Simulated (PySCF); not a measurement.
Spectrum to structure. Theory: PySCF, TDDFT CAM-B3LYP/def2-SVPD, vertical, gas phase, core orbitals frozen in the response. Geometries: GFN2-xTB, one conformer each.

```
state  E (eV)  λ (nm)       f
   S1    6.45   192.3   0.146
   S2    6.47   191.6  0.0060
   S3    6.47   191.5  0.0015
   S4    6.71   184.8  0.0008
   S5    6.72   184.5   0.146
   S6    7.21   172.0   0.060
   S7    7.25   170.9   0.125
   S8    7.32   169.4  0.0001
```

Triplets computed (Tamm–Dancoff): 5.41, 5.43, 5.49 eV.

Task: Which structure fits? All have the formula C5H12P2.
A. `C/C=P/CP(C)C`
B. `C=CC[P@](P)(=C)C`
C. `C=CP(P)CCC`
D. `CP1CCPCC1`

Result: D. Its S1, at 6.45 eV, is the highest among the candidates; the nearest of the others has S1 at 5.36 eV. S1 is HOMO→LUMO+1 (41%), HOMO→LUMO (26%), HOMO-1→LUMO (20%). Löwdin shares by element: HOMO phosphorus 62%, carbon 17% or more (atoms not listed hold the other 20%); LUMO carbon 18% or more, phosphorus 13% or more, hydrogen 10% or more (atoms not listed hold the other 58%). At the same level the other candidates give, for their lowest levels:
- `C=CC[P@](=C)(C)P`: 4.60 eV (f 0.205); 4.82 eV (f 0.193); 4.95 eV (f 0.022); 5.25 eV (f 0.004); 5.35 eV (f 0.006); T1 3.19 eV; HOMO -6.41, LUMO 0.71 eV
- `C/C=P/CP(C)C`: 4.63 eV (f 0.007); 4.92 eV (f 0.039); 5.18 eV (f 0.185); 6.35 eV (f 0.006); 6.56 eV (f 0.051); T1 2.66 eV; HOMO -7.83, LUMO -0.23 eV
- `C=CP(P)CCC`: 5.36 eV (f 0.143); 5.71 eV (f 0.156); 6.04 eV (f 0.014); 6.12 eV (f 0.027); 6.39 eV (f 0.010); T1 4.07 eV; HOMO -7.45, LUMO 0.86 eV

Timing: 4 timed runs behind this (TDDFT CAM-B3LYP/def2-SVPD; inputs of 19 atoms) needed 41 s to 2.5 min of wall time each, on one thread of various Arm Neoverse and Intel Xeon processors (where recorded). Some hosts were shared with other jobs, which can slow a run.
